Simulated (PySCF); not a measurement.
**Computed vibrations of [Ra(CO)]2+**

[Ra(CO)]2+ (singlet). PySCF 2.14.0, RKS PBE0, Ra CRENBL with ECP78, C def2-SVP, O def2-SVP; non-relativistic Hamiltonian with scalar-relativistic core potentials where named; density fitting; no spin-orbit coupling. Central differences of gradients.

```xyz
3

Ra    0.0000    0.0000   -0.4149
C     0.0000    0.0000    2.7119
O     0.0000    0.0000    3.8288
```

Run from Python with OMP_NUM_THREADS=2. Where DIIS fails, smearing, a level shift and second-order steps follow.
It took 6.4 s on 2 threads of AMD EPYC 7R43 64-Core Processor (Zen 3), with other jobs on the host.

Task: What are the harmonic wavenumbers and infrared intensities?

Result: Modes are labelled in C∞v; negative numbers are unstable modes, those under 60 cm⁻¹ near the noise; a finer grid moves soft modes by up to 10 cm⁻¹.
```tsv
cm⁻¹	km/mol	symmetry
153	6.6	σ+
195	0.1	π
195	0.1	π
2372	21.7	σ+
```

Task: Is this a minimum?

Result: Yes. Ideal gas at 298.15 K and 1 bar: S = 285.3 J/(mol K), Cp = 52.5 J/(mol K), H − H(0 K) = 13.3 kJ/mol (rigid rotor, harmonic modes, spin degeneracy alone).
